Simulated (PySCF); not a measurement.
Rn²⁺: ionisation energy

Rn²⁺ [Xe] 4f14 5d10 6s2 6p4 (3P) → Rn³⁺ [Xe] 4f14 5d10 6s2 6p3 (4S), as a difference of total energies. All numbers are calculated (PySCF 2.14, a scalar-relativistic core potential, in cc-pVTZ-PP with ECP60MDF (5s4p3d1f, 39 functions)). Correlated levels: valence: 5s2 5p6 5d10 frozen. The calculations carry no spin-orbit coupling.

| method | ionisation energy (eV) |
| --- | --- |
| UHF | 27.521 |
| M06-2X | 28.505 |
| MN15 | 28.685 |
| MP2 (valence) | 28.120 |
| SCS-MP2 (valence) | 28.179 |
| CCSD (valence) | 28.245 |
| CCSD(T) (valence) | 28.263 |

**Question.** How much does correlation contribute at CCSD(T) (valence)?

**Answer.** 28.263 − (27.521) = 0.742 eV, measured against UHF.

Spin-orbit coupling is strong in these open shells (close to jj coupling). The scalar numbers leave it out and a first-order estimate fails, so it can dominate the gap to the real levels.

Errors of the correlated levels include the incompleteness of this basis and the frozen core.

For comparison: 29.4 ± 1 eV (semi-empirical (NIST evaluation); NIST Atomic Spectra Database, ionization energies).
